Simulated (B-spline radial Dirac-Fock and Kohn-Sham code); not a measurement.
**Form factor and incoherent scattering function of Pu³⁴⁺**

System: Pu³⁴⁺, configuration [Kr] 4d10 4f14.

Input of the calculation (task.json; shells as n, l, electrons):

```json
{"items": [{
  "Z": 94,
  "q": 34,
  "cfg": [[1, 0, 2], [2, 0, 2], [2, 1, 6], [3, 0, 2], [3, 1, 6], [3, 2, 10], [4, 0, 2], [4, 1, 6], [4, 2, 10], [4, 3, 14]],
  "A": 244,
  "rrms": 5.8948,
  "do": ["scatter"],
  "s": [0.0, 0.06, 0.08, 0.1, 0.12, 0.15, 0.19, 0.24, 0.31, 0.39, 0.49, 0.61, 0.77, 0.97, 1.22, 1.54, 1.94, 2.45, 3.08, 3.89, 4.9, 6.17, 7.78],
  "pz": [0, 0.1, 0.2, 0.3, 0.4, 0.5, 0.6, 0.8, 1.0, 1.2, 1.4, 1.6, 1.8, 2.0, 2.5, 3.0, 4.0, 5.0, 7.0, 10.0, 15.0, 20.0, 30.0, 40.0, 60.0, 100.0],
  "hv_scatter": [1000, 8047.8, 17479.3, 20000, 30000, 50000, 500000, 1000000]
}]}
```

Run with: `python xray_run.py task.json out`

These are calculated numbers from a B-spline atomic structure program; the model is relativistic Hartree-Fock (Dirac-Fock) wave functions, averaged over the configuration. f₀ is the Fourier transform of the spherical electron density, S the Waller-Hartree incoherent function, and s = sin θ/λ.

```csv
s (Å⁻¹),f₀,S
0,60.000,0.000
0.06,59.884,0.081
0.08,59.794,0.144
0.1,59.679,0.225
0.12,59.538,0.323
0.15,59.280,0.502
0.19,58.851,0.799
0.24,58.182,1.260
0.31,57.012,2.059
0.39,55.371,3.162
0.49,52.932,4.770
0.61,49.568,6.930
0.77,44.644,9.995
0.97,38.358,13.808
1.22,31.188,18.214
1.54,24.086,23.142
1.94,18.563,28.438
2.45,14.943,34.172
3.08,12.286,39.682
3.89,9.397,44.501
4.9,6.767,48.390
6.17,5.151,51.610
7.78,4.177,54.206
```

f₀ starts at the number of electrons, 60, and has fallen to half at s ≈ 1.27 Å⁻¹. The sum of ⟨r²⟩ over the electrons is 4.379 bohr².
